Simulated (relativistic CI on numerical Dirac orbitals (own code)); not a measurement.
**Energy levels of Pa62+**

Calculated at this level of theory: Dirac-Coulomb-Breit CI, orbitals from a KLI potential per configuration, a model potential for QED, unscaled Slater integrals (own radial code, finite nucleus).

Configurations in the expansion (outside the closed core [Ar]): 3d¹⁰4s, 3d¹⁰4p, 3d¹⁰4d, 3d¹⁰4f, 3d¹⁰5s, 3d¹⁰5p, 3d¹⁰5d, 3d¹⁰5f, 3d¹⁰5g, 3d⁹4p², 3d⁹4s², 3d¹⁰6s, 3d⁸4s4p², 3d¹⁰6p, 3d⁹4p4d, 3d¹⁰6d. Levels of other configurations are missing.

The lowest level is 3d¹⁰4s ²S1/2, with 100 % of that term; Hund's rules for 3d¹⁰4s give ²S with J = 1/2, in agreement.

| No. | Configuration | Term | J | E (eV) | % | Next component (%) | Lifetime (s) |
| --- | --- | --- | --- | --- | --- | --- | --- |
| 1 | 3d¹⁰4s | ²S | 1/2 | 0.00 | 100 |  |  |
| 2 | 3d¹⁰4p | ²P° | 1/2 | 143.47 | 100 |  | 1.17e-11 |
| 3 | 3d¹⁰4p | ²P° | 3/2 | 447.99 | 100 |  | 3.61e-13 |
| 4 | 3d¹⁰4d | ²D | 3/2 | 656.52 | 100 |  | 2.54e-13 |
| 5 | 3d¹⁰4d | ²D | 5/2 | 719.21 | 100 |  | 1.34e-12 |
| 6 | 3d¹⁰4f | ²F° | 5/2 | 937.92 | 100 |  | 1.66e-12 |
| 7 | 3d¹⁰4f | ²F° | 7/2 | 956.47 | 100 |  | 2.66e-12 |
| 8 | 3d¹⁰5s | ²S | 1/2 | 1769.12 | 100 |  | 2.98e-14 |
| 9 | 3d¹⁰5p | ²P° | 1/2 | 1839.39 | 100 |  | 3.31e-14 |
| 10 | 3d¹⁰5p | ²P° | 3/2 | 1984.36 | 100 |  | 7.04e-14 |
| 11 | 3d¹⁰5d | ²D | 3/2 | 2085.03 | 100 |  | 5.51e-14 |
| 12 | 3d¹⁰5d | ²D | 5/2 | 2115.79 | 100 |  | 4.28e-14 |
| 13 | 3d¹⁰5f | ²F° | 5/2 | 2213.75 | 100 |  | 2.40e-14 |
| 14 | 3d¹⁰5f | ²F° | 7/2 | 2224.14 | 100 |  | 2.38e-14 |
| 15 | 3d¹⁰5g | ²G | 7/2 | 2277.56 | 100 |  | 1.33e-14 |
| 16 | 3d¹⁰5g | ²G | 9/2 | 2282.13 | 100 |  | 1.35e-14 |
| 17 | 3d⁹4s² | ²D | 5/2 | 2605.50 | 100 |  | 3.98e-11 |
| 18 | 3d¹⁰6s | ²S | 1/2 | 2658.76 | 100 |  | 3.37e-14 |
| 19 | 3d¹⁰6p | ²P° | 1/2 | 2697.97 | 100 |  | 3.59e-14 |
| 20 | 3d¹⁰6p | ²P° | 3/2 | 2778.31 | 100 |  | 7.07e-14 |
| 21 | 3d⁹4s² | ²D | 3/2 | 2784.25 | 100 |  | 1.26e-11 |
| 22 | 3d¹⁰6d | ²D | 3/2 | 2834.45 | 100 |  | 5.52e-14 |
| 23 | 3d¹⁰6d | ²D | 5/2 | 2851.85 | 100 |  | 4.43e-14 |
| 24 | 3d⁹4p²(1S) | ²D | 5/2 | 2892.72 | 36 | 18 ⁴D |  |
| 25 | 3d⁹4p²(1S) | ²D | 3/2 | 3073.18 | 41 | 33 ⁴F |  |
| 26 | 3d⁹4p²(3P) | ⁴D | 7/2 | 3188.19 | 46 | 40 ⁴F |  |
| 27 | 3d⁹4p²(3P) | ²D | 3/2 | 3192.07 | 33 | 25 ⁴D |  |
| 28 | 3d⁹4p²(3P) | ²F | 5/2 | 3193.17 | 45 | 28 ⁴P |  |
| 29 | 3d⁹4p²(1D) | ²G | 9/2 | 3194.79 | 66 | 34 ⁴F |  |
| 30 | 3d⁹4p²(1D) | ²P | 3/2 | 3197.97 | 51 | 40 ²D |  |
| 31 | 3d⁹4p²(1D) | ²D | 5/2 | 3198.66 | 61 | 24 ⁴P |  |
| 32 | 3d⁹4p²(1D) | ²P | 1/2 | 3198.74 | 51 | 42 ²S |  |
| 33 | 3d⁹4p²(1D) | ²F | 7/2 | 3200.70 | 71 | 13 ⁴F |  |
| 34 | 3d⁹4p²(3P) | ⁴D | 1/2 | 3364.64 | 80 | 15 ²P |  |
| 35 | 3d⁹4p²(3P) | ⁴F | 3/2 | 3370.08 | 43 | 25 ⁴D |  |
| 36 | 3d⁹4p²(3P) | ⁴F | 5/2 | 3370.92 | 55 | 22 ²D |  |
| 37 | 3d⁹4p²(1D) | ²G | 7/2 | 3374.12 | 60 | 24 ²F |  |
| 38 | 3d⁹4p²(1D) | ²P | 1/2 | 3376.86 | 43 | 34 ⁴P |  |
| 39 | 3d⁹4p²(1D) | ²F | 5/2 | 3379.58 | 52 | 25 ²D |  |
| 40 | 3d⁹4p4d | ⁴P° | 1/2 | 3379.72 | 59 | 19 ⁴D° |  |
| 41 | 3d⁹4p²(1D) | ²D | 3/2 | 3380.47 | 42 | 27 ²P |  |
| 42 | 3d⁹4p4d | ⁴D° | 3/2 | 3383.41 | 36 | 21 ⁴P° |  |
| 43 | 3d⁹4p4d | ²H° | 9/2 | 3384.88 | 40 | 27 ⁴H° |  |
| 44 | 3d⁹4p4d | ⁴F° | 5/2 | 3387.94 | 32 | 19 ²D° |  |
| 45 | 3d⁹4p4d | ⁴G° | 7/2 | 3388.84 | 28 | 24 ²G° |  |
| 46 | 3d⁹4p4d | ²P° | 3/2 | 3407.92 | 32 | 25 ⁴P° |  |
| 47 | 3d⁹4p4d | ²F° | 7/2 | 3409.32 | 36 | 24 ²G° |  |
| 48 | 3d⁹4p4d | ²D° | 5/2 | 3412.97 | 31 | 18 ²F° |  |
| 49 | 3d⁹4p4d | ²P° | 1/2 | 3458.43 | 48 | 25 ⁴P° |  |
| 50 | 3d⁹4p4d | ⁴F° | 9/2 | 3458.62 | 58 | 21 ⁴G° |  |
| 51 | 3d⁹4p4d | ²D° | 3/2 | 3459.32 | 51 | 20 ²P° |  |
| 52 | 3d⁹4p4d | ²H° | 11/2 | 3462.10 | 40 | 34 ⁴H° |  |
| 53 | 3d⁹4p4d | ²D° | 5/2 | 3464.82 | 31 | 27 ⁴P° |  |
| 54 | 3d⁹4p4d | ²F° | 7/2 | 3466.36 | 31 | 30 ⁴D° |  |
| 55 | 3d⁹4p4d | ²P° | 3/2 | 3467.21 | 29 | 29 ²D° |  |
| 56 | 3d⁹4p4d | ²F° | 7/2 | 3467.70 | 28 | 28 ⁴D° |  |
| 57 | 3d⁹4p4d | ²F° | 5/2 | 3468.78 | 38 | 27 ²D° |  |
| 58 | 3d⁹4p4d | ²G° | 9/2 | 3469.76 | 36 | 28 ⁴G° |  |
| 59 | 3d⁹4p4d | ⁴D° | 1/2 | 3498.82 | 46 | 36 ²P° |  |
| 60 | 3d⁹4p²(3P) | ⁴F | 9/2 | 3500.43 | 66 | 34 ²G |  |
| 61 | 3d⁹4p²(1D) | ²F | 7/2 | 3500.55 | 53 | 37 ⁴D |  |
| 62 | 3d⁹4p²(3P) | ²P | 1/2 | 3502.37 | 69 | 20 ²S |  |
| 63 | 3d⁹4p²(3P) | ²D | 5/2 | 3505.60 | 62 | 17 ⁴D |  |
| 64 | 3d⁹4p²(3P) | ²P | 3/2 | 3506.49 | 48 | 33 ²D |  |
| 65 | 3d⁹4p²(1S) | ²D | 5/2 | 3517.87 | 65 | 14 ²F |  |
| 66 | 3d⁹4p4d | ⁴H° | 7/2 | 3561.46 | 60 | 31 ²G° |  |
| 67 | 3d⁹4p4d | ²D° | 3/2 | 3566.28 | 44 | 38 ⁴F° |  |
| 68 | 3d⁹4p4d | ⁴G° | 5/2 | 3570.83 | 46 | 39 ²F° |  |
| 69 | 3d⁹4p4d | ²P° | 1/2 | 3578.48 | 50 | 28 ⁴D° |  |
| 70 | 3d⁹4p4d | ²F° | 5/2 | 3589.19 | 40 | 38 ⁴G° |  |

Energies count from the lowest computed level; ° marks odd parity; lifetimes are radiative, by E1, M1, E2, M2 decay to levels of this space only; some are left blank where a channel outside the calculation adds to the decay or the decay crosses a small, uncertain gap. Percentages are summed over parent terms; the parents shown are those of the largest component, closed shells are left out there.

The mean weight of the leading LS term, summed over parents, in these 70 levels is 64 %, and that of the leading jj configuration (from the same eigenvectors) 100 %, so jj coupling describes them better and the LS labels are nominal.

At this charge energies of transitions that change n are usually good to better than 1 %, and those within a shell (Δn = 0) to a few per cent.

LS names give the leading component of a level, which can be under half, so a name can repeat, a term be missing and a line seem to break the LS rules.

The run behind this took 0.56 s of wall time on one thread (processor not recorded).
